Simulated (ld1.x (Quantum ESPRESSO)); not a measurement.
## Wu–Cohen TM dataset for thorium, scalar-relativistic all-electron reference.

| Item | Value |
| --- | --- |
| Element | thorium |
| Generator | ld1.x (Quantum ESPRESSO) 7.5 |
| Type | norm-conserving Troullier–Martins (Kleinman–Bylander form) |
| Functional | Wu–Cohen |
| Relativity | scalar-relativistic |
| Frozen core | [Xe] 4f14 5d10 |
| Valence charge | 12 |
| Reference configuration | 5f0 6s2 6p6 6d2 7s1.75 7p0 (charge +0.25) |
| Partial waves | 6s (bound): rc 1.80 bohr; 6p (bound): rc 3.30 bohr; 6d (bound): rc 3.40 bohr; 5f (bound, empty): rc 1.50 bohr |
| Local potential | all-electron potential smoothed inside 2.00 bohr (lloc = -1) |
| Core correction | Bessel-smoothed model core, default radius (core density twice the valence density) |

Occupied shells without a wave of their own: 7s. They enter only through the test configuration that unscreens the potential, and ld1.x also counts them in the model core charge.

All-electron outer shells of the reference configuration (Wu–Cohen, scalar-relativistic, ld1.x):

| shell | level (eV) | outermost node (bohr) | outermost maximum (bohr) |
| --- | --- | --- | --- |
| 5p | -191.93 | 0.42 | 0.73 |
| 5d | -92.27 | 0.44 | 0.83 |
| 6s | -47.34 | 0.81 | 1.40 |
| 6p | -24.74 | 0.92 | 1.67 |
| 7s | -5.67 | 1.82 | 3.49 |
| 5f | -5.22 | 0.46 | 1.15 |
| 6d | -4.42 | 1.13 | 2.43 |
| 7p | -2.21 | 2.26 | 4.65 |

Does this generation succeed?

No. ld1.x (Quantum ESPRESSO) 7.5 stopped with "run_pseudo: Errors in PS-KS equation": the pseudo-atom solver did not find the valence states with the expected number of nodes, which is the usual sign of a ghost state. Before that it printed "Warning: n=2, l=1 expected 0 nodes, found 1".

Time and hardware: the calculation behind this lasted 0.7 s of wall time on one thread (processor not recorded).
